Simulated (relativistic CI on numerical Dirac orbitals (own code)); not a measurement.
What each ingredient does to the levels of Rn65+

Base calculation: Dirac-Coulomb-Breit CI, KLI orbitals optimised for each configuration, QED by a radiative potential, unscaled Slater integrals.

CI space (outside the closed core [Ne]): 3s2.3p6.3d3, 3s2.3p5.3d4, 3s.3p6.3d4, 3s2.3p6.3d2.4s, 3s2.3p6.3d2.4p, 3s2.3p6.3d2.4d, 3s2.3p5.3d3.4s, 3s2.3p6.3d2.4f, 3s2.3p5.3d3.4p, 3s.3p6.3d3.4s, 3s2.3p6.3d.4s.4p, 3p6.3d4.4p, 3s.3p6.3d3.4p, 3s2.3p6.3d2.5s, 3s2.3p6.3d2.5p, 3s2.3p6.3d.4p.4d, 3s2.3p6.3d2.5d, 3s2.3p6.3d2.5f, 3s2.3p6.3d2.5g, 3s.3p6.3d2.4s.4p, 3s2.3p6.3d2.6s, 3p6.3d5, 3p5.3d6, 3p5.3d5.4s, 3s2.3p6.3d.4s2, 3s2.3p6.4s2.4p, 3s2.3p6.4s2.4d, 3p6.3d4.4s, 3p5.3d4.4s2, 3s2.3p6.3d.4s.4d, 3s2.3p6.4s.4p.4d, 3s2.3p6.4s.4d2, 3s2.3p5.3d.4s2.4d, 3s2.3p6.3d.4p2, 3s2.3p6.4s.4p2, 3s2.3p6.4p3, 3s2.3p6.4p2.4d, 3s2.3p5.3d.4s.4p2, 3s2.3p6.3d.4d2, 3s2.3p6.4p.4d2, 3s2.3p6.4d3, 3s2.3p5.3d.4s.4d2, 3s.3p6.3d2.4s2, 3s.3p6.3d.4s2.4p, 3s.3p6.3d.4s2.4d. Double excitations out of closed p, d and f shells are left out; levels of such configurations are missing from the list, as are those of other unlisted configurations, and high levels can miss mixing partners. These lack a partner that the ground configuration has and come out too high: 3s2.3p5.3d3.4p.

Variants: (1) P86 correlation estimate; (2) configuration mixing switched off; (3) QED terms removed. Shifts of the energy above 3s2.3p6.3d3 2D_3/2, in eV, for the lowest level and the first level of each name with at least 55 % of one term (blank where a level changes its place among those of its configuration and J or its character, or is not in the variant):

```
               Level     Base    Δ(1)    Δ(2)    Δ(3)
  3s2.3p6.3d3 2D_3/2    0.000   0.000   0.000   0.000
  3s2.3p6.3d3 4F_5/2  139.289   0.000  -0.154  -0.363
  3s2.3p6.3d3 4P_1/2  153.665   0.000  +0.100  -0.360
  3s2.3p6.3d3 4F_7/2  288.952   0.000  -0.238  -0.725
 3s2.3p6.3d3 2H_11/2  305.707   0.000  -0.411  -0.727
  3s2.3p6.3d3 2P_1/2  305.764   0.000  +0.060  -0.724
  3s2.3p6.3d3 2F_7/2  318.066   0.000  +0.084  -0.722
3s2.3p5.3d4 2I°_13/2  655.769  +0.459  -0.873  +0.897
3s2.3p5.3d4 2H°_11/2  659.335  +0.459  -0.764  +0.898
```

At this charge energies of transitions that change n are usually good to better than 1 %, and those within a shell (Δn = 0) to a few per cent.

Ionisation energy from the two ground configurations alone: base 7447.78 eV; P86 correlation estimate 7449.78 eV. The NIST ASD value (theoretical) is 7450 eV.

LS names give the leading component of a level, which can be under half, so a name can repeat, a term be missing and a line seem to break the LS rules.

Timing: 4 timed runs behind this needed 5.6 to 8.6 s of wall time each, on one thread of Intel Xeon Platinum 8259CL (Skylake/Cascade Lake). The hosts were shared with other jobs.
